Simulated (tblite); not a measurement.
C₆H₇OS (doublet state).
SMILES with atom numbers: `[CH:1]#[C:2][C@@H:3]1[CH2:4][S@:5](=[O:6])[C:7]1[CH3:8]` (hydrogens: H9 on C1; H10 on C3; H11, H12 on C4; H13, H14, H15 on C8)

Cartesian coordinates in Å at the GFN2-xTB level; atoms count from 1:
```
atom  x, y, z in Å
C1     2.469   -1.222   -0.436
C2     1.504   -0.533   -0.596
C3     0.325    0.305   -0.721
C4     0.473    1.717   -0.134
S5    -1.210    1.582    0.687
O6    -1.142    1.762    2.137
C7    -0.800   -0.076    0.187
C8    -1.550   -1.334    0.278
H9     3.320   -1.823   -0.317
H10    0.034    0.324   -1.782
H11    1.246    1.779    0.626
H12    0.561    2.532   -0.845
H13   -2.176   -1.501   -0.608
H14   -2.195   -1.324    1.155
H15   -0.862   -2.180    0.346
```

Computed values, GFN2-xTB/tblite, gas phase, harmonic and unscaled. Against measured fundamentals such values can be off by several per cent, at times by over 20. One conformer, not necessarily the lowest. Open shells enter through the occupations alone, without spin polarisation, and single modes of such species can be off by tens of per cent.

Harmonic wavenumbers (cm⁻¹): 56.6, 78.8, 82.1, 137.5, 200.9, 222.2, 289.7, 373.2, 410.4, 429.7, 516.5, 624.4, 661.9, 677.1, 684.5, 802.7, 866.9, 964.3, 980.4, 1051.6, 1070.0, 1108.1, 1131.4, 1152.5, 1155.6, 1236.5, 1316.5, 1381.7, 1427.3, 1444.4, 1454.2, 2282.8, 2830.9, 2887.9, 2978.9, 3029.3, 3033.3, 3046.0, 3393.9.

A = 2971, B = 1282, C = 1050 MHz; mass 127.022 u (most abundant isotopes); point group C1, symmetry number 1; spin multiplicity 2.

Task: What is the zero-point energy?

Result: ½Σν̃ = 23736 cm⁻¹ = 67.87 kcal/mol.

Task: What is S at 298.15 K and 1 bar for an ideal gas of classical rigid rotors and harmonic oscillators?

Result: Translation 40.46, rotation 28.78, vibration 26.67, spin (R ln 2) 1.38: S = 97.3 cal/(mol K).

Task: And Cp and H(298.15 K) − H(0)?

Result: Cp = 34.67 cal/(mol K), of which vibrations give 26.72 (their classical limit is 39 R = 77.5); H(298.15 K) − H(0) = 6.52 kcal/mol without the zero-point energy, 4.15 from vibrations.

Task: What must be added to the electronic energy to get the Gibbs energy at 298.15 K and 1 bar?

Result: ZPE + [H(298.15 K) − H(0)] − T·S = 67.87 + 6.52 − 29.00 = 45.39 kcal/mol.

Task: How do the functions run with temperature in this model?

Result: 
| T (K) | S (cal/(mol K)) | Cp (cal/(mol K)) | H − H(0) (kcal/mol) | G − H(0) (kcal/mol) | ln q(vib) |
| --- | --- | --- | --- | --- | --- |
| 100 | 70.0 | 18.1 | 1.28 | -5.72 | 1.61 |
| 200 | 85.2 | 26.5 | 3.52 | -13.52 | 4.07 |
| 300 | 97.5 | 34.8 | 6.59 | -22.66 | 6.46 |
| 500 | 118.7 | 48.6 | 15.01 | -44.35 | 11.03 |
| 800 | 144.6 | 61.1 | 31.65 | -83.99 | 17.35 |
| 1000 | 158.8 | 66.5 | 44.44 | -114.36 | 21.18 |

q(vib) and H(0) count from the zero-point level.

Hindered rotation and anharmonicity are outside this model. Other conformers, if any are populated, would add a mixing term that is left out. The structure is chiral; the term R ln 2 for an equal mix with its mirror image is left out.

The GFN2-xTB harmonic vibrations run behind this (15 atoms in its input) took 0.69 s of wall time on one thread of Intel Xeon at 2.7 GHz. The host was shared with other jobs.
